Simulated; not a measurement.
The numbers below are computed, except where a source is named.
Species: Po XV. Configuration: [Xe] 4f14 5d2. Level of theory: Dirac Kohn-Sham, PBE, spin-unpolarised, spherical densities, finite nucleus; open shells fill j = l - 1/2 first; Fermi nuclear charge, rms radius 5.5628 fm (a radial shooting solver on a logarithmic mesh with Libxc functionals).

Normalised radial functions P(r) = r R(r) (large component), r in bohr:

```
   r/bohr * 4f5/2, o 5p3/2, + 5d3/2 (the largest magnitude, 1.59, reaches the edge; | marks zero, & curves that meet)
 0.001351                             &
 0.001773                             &
 0.002327                             &
 0.003055                             &
 0.004009                             &
 0.005263                             &o
 0.006908                             &o
 0.009067                             & o
   0.0119                             & o
  0.01562                             &   o
   0.0205                             *+   o
  0.02691                             *+    o
  0.03533                             *  +  o
    0.046                             |*  +o
  0.06038                             | &   +
  0.07925                           o |  *   +
    0.104                      o      |     * +
   0.1365                     o       |    +     *
   0.1792                          o +|                *
   0.2352                     +       |     o                 *
   0.3088                  +          |            o             *
   0.4053                      +      |       o                 *
    0.532                       o     |   +               *
   0.6983          o                  |           *   +
   0.9166        o                    |     *             +
    1.203               o             | *             +
    1.579                        o    *       +
    2.073                            o* +
    2.721                             &
```

4f5/2: eigenvalue -439.29 eV, 0 radial nodes, <r> = 0.420 bohr, 90 % of the charge inside 0.660 bohr. 5p3/2: eigenvalue -342.46 eV, 3 radial nodes at r = 0.0698, 0.199, 0.476 bohr, <r> = 0.878 bohr, 90 % of the charge inside 1.24 bohr. 5d3/2: eigenvalue -269.75 eV, 2 radial nodes at r = 0.174, 0.486 bohr, <r> = 0.971 bohr, 90 % of the charge inside 1.39 bohr.

Timing: the run behind this needed 0.16 s on one thread (processor not recorded).
